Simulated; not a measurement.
U, 92 electrons, occupied as [Rn] 5f2 6d2 7s2 (not the ground configuration). Calculated with a radial shooting solver on a logarithmic mesh with Libxc functionals: scalar-relativistic Kohn-Sham, PBE, spin-polarised, spherical densities, point nucleus; open shells are filled with parallel spins first (spin-orbit coupling, left out, can overturn this in heavy ions).

Normalised radial functions P(r) = r R(r), r in bohr:

r,6p up,5f up,7s down
0.001427,0.0038,0.0000,0.0269
0.002306,0.0082,0.0000,0.0345
0.003727,0.0173,0.0000,0.0409
0.006023,0.0355,0.0000,0.0418
0.009733,0.0686,0.0001,0.0299
0.01573,0.1181,0.0006,-0.0021
0.02542,0.1627,0.0031,-0.0467
0.04108,0.1307,0.0149,-0.0606
0.06639,-0.0539,0.0592,0.0110
0.1082,-0.2284,0.1850,0.0896
0.1748,0.0315,0.3816,-0.0301
0.2825,0.3144,0.4060,-0.1077
0.4565,-0.2418,-0.0581,0.1437
0.7377,-0.3367,-0.7194,0.0208
1.192,0.6362,-0.8793,-0.2751
1.927,0.8024,-0.5454,0.1361
3.114,0.2612,-0.1968,0.5602
5.032,0.0240,-0.0404,0.4136
8.132,0.0004,-0.0036,0.1122
13.14,0.0000,-0.0001,0.0086

6p up: eigenvalue -25.868 eV, 4 radial nodes at r = 0.0595, 0.169, 0.390, 0.884 bohr, <r> = 1.79 bohr, 90 % of the charge inside 2.57 bohr. 5f up: eigenvalue -6.865 eV, 1 radial node at r = 0.438 bohr, <r> = 1.40 bohr, 90 % of the charge inside 2.25 bohr. 7s down: eigenvalue -4.027 eV, 6 radial nodes at r = 0.0154, 0.0632, 0.162, 0.356, 0.755, 1.73 bohr, <r> = 4.03 bohr, 90 % of the charge inside 5.93 bohr.

Timing: the calculation behind this took 0.48 s of wall time on one thread (processor not recorded).
